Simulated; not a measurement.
`OCCCCl` and `BCCO` differ in one atom or group.

PBE0-D4/def2-TZVP geometries, multiplicity 1. Each molecule was computed in one conformer, which needn't be the lowest.

```
                                        property  `OCCCCl`
  size of the dipole moment (PBE/def2-TZVPP) / D      1.43
             HOMO energy (B3LYP/def2-TZVPP) / eV     -7.70
             LUMO energy (B3LYP/def2-TZVPP) / eV      0.54
           HOMO energy (ωB97M-V/def2-TZVPP) / eV    -10.36
size of the dipole moment (B3LYP/def2-TZVPP) / D      1.46
               LUMO energy (PBE/def2-TZVPP) / eV     -0.21
```

(1) Give the same properties after the change, and the shifts. (Best estimate.)

Results:

(1) The program gave:
```json
{"property": "size of the dipole moment (PBE/def2-TZVPP) / D", "`BCCO`": "1.38", "shift": "-0.05"}
{"property": "HOMO energy (B3LYP/def2-TZVPP) / eV", "`BCCO`": "-7.59", "shift": "0.11"}
{"property": "LUMO energy (B3LYP/def2-TZVPP) / eV", "`BCCO`": "-1.69", "shift": "-2.23"}
{"property": "HOMO energy (ωB97M-V/def2-TZVPP) / eV", "`BCCO`": "-10.27", "shift": "0.09"}
{"property": "size of the dipole moment (B3LYP/def2-TZVPP) / D", "`BCCO`": "1.45", "shift": "-0.01"}
{"property": "LUMO energy (PBE/def2-TZVPP) / eV", "`BCCO`": "-2.47", "shift": "-2.26"}
```

With PBE0 the HOMO rises by 0.11 eV and the LUMO falls by 2.30 eV, so the gap narrows by about 2.41 eV. PBE moves the HOMO by 0.08 eV and ωB97M-V by 0.09 eV. Dipoles are sizes alone; their direction can turn.

B3LYP here is the variant with VWN-RPA as its local correlation; programs differ in this.

Positive LUMOs are unbound, so they and the gaps depend on the basis.

Wall times of runs on species here (11 to 12 atoms): PBE0-D4/def2-TZVPP single point (2 runs), 1.6 to 2.9 s each on 2 to 4 threads; B97M-V/def2-TZVPP single point, 4 s on 2 threads; wB97M-V/def2-TZVPP single point (2 runs), 6 to 11 s each on 2 to 4 threads; PBE0-D4/def2-TZVP relaxation (2 runs), 18 to 23 s each on 2 to 4 threads; PBE0-D4/def2-TZVP vibrational analysis, 74 s on 2 threads. They ran on Arm Neoverse V1 or Intel Xeon 6975P-C. The hosts were shared, so the times are rough. The program was a development build.
